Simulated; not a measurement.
All-electron atom: Po3+ in [Hg] 6p1. Calculated with a radial shooting solver on a logarithmic mesh with Libxc functionals: scalar-relativistic Kohn-Sham, PBE, spin-unpolarised, spherical densities, finite nucleus; Fermi nuclear charge, rms radius 5.5628 fm.

Unscreened Slater integrals over Kohn-Sham orbitals (hartree).

integral      value
F0(6p,6p)   0.38061
F2(6p,6p)   0.20949
F0(6p,6s)   0.41511
G1(6p,6s)   0.26116
F0(6p,5d)   0.46306
F2(6p,5d)   0.15428
G1(6p,5d)  0.056502
G3(6p,5d)  0.049991
F0(6p,5p)   0.47620
F2(6p,5p)   0.12251
G0(6p,5p)  0.021439
G2(6p,5p)  0.029296
F0(6s,6s)   0.46674
F0(6s,5d)   0.54858
G2(6s,5d)   0.11147
F0(6s,5p)   0.57011
G1(6s,5p)  0.046946
F0(5d,5d)   0.77538
F2(5d,5d)   0.40848
F4(5d,5d)   0.27450
F0(5d,5p)   0.85682
F2(5d,5p)   0.43842
G1(5d,5p)   0.53805
G3(5d,5p)   0.33632
F0(5p,5p)   0.97658
F2(5p,5p)   0.52750

Derived for the open shells (J is the average intra-shell exchange parameter used in DFT+U). 6p: J = F2/5 = 0.04190 hartree.

The calculation behind this took 0.12 s of wall time on one thread (processor not recorded).
